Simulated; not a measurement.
input.yaml

```yaml
crystal:
  periodic: [false, false, false]
  atoms:
    - { symbol: C, position_ang: [-1.929963, 1.092182, 1.728737] }
    - { symbol: C, position_ang: [-1.577898, 0.578871, 0.544312] }
    - { symbol: B, position_ang: [-0.67786, 1.450775, -0.4783] }
    - { symbol: S, position_ang: [0.623836, 0.934542, -1.528484] }
    - { symbol: C, position_ang: [0.860825, -0.923939, -1.269531] }
    - { symbol: C, position_ang: [1.944545, -1.229252, -0.240218] }
    - { symbol: H, position_ang: [-2.481177, 0.575626, 2.51672] }
    - { symbol: H, position_ang: [-1.671212, 2.078017, 2.095926] }
    - { symbol: H, position_ang: [-1.880068, -0.430045, 0.28242] }
    - { symbol: H, position_ang: [-0.919874, 2.610222, -0.53309] }
    - { symbol: H, position_ang: [1.160589, -1.332589, -2.241123] }
    - { symbol: H, position_ang: [-0.117536, -1.399981, -1.001037] }
    - { symbol: H, position_ang: [2.168638, -2.330426, -0.376183] }
    - { symbol: H, position_ang: [2.864149, -0.664844, -0.422056] }
    - { symbol: H, position_ang: [1.595706, -1.013423, 0.801063] }
magnetization:
  spin_polarized: true
basis:
  gaussian: { orbitals: STO-3G }
hamiltonian:
  xc: pbe
  dispersion: d4
md:
  timestep: 0.25
  n_steps: 150
  ensemble: nvt_langevin
  temperature: 1500.0
  initial_velocities: maxwell_boltzmann
  seed: 205554
  friction: 0.001
  masses: [{ species: H, mass: 10.0 }]
```

Run as:

```bash
$ dft run input.yaml --threads 1 --pin off --max-ram 2048MiB --backend cpu --events-out ev --progress --plain --runs-dir out
```

Hardware: 1 thread of Intel(R) Xeon(R) Platinum 8375C CPU @ 2.90GHz (Ice Lake), with other jobs on the host.

Q: Roughly how long does this run take, and how much memory?

A: 9.2 min, with a peak of 0.15 GiB, for 151 ionic steps.
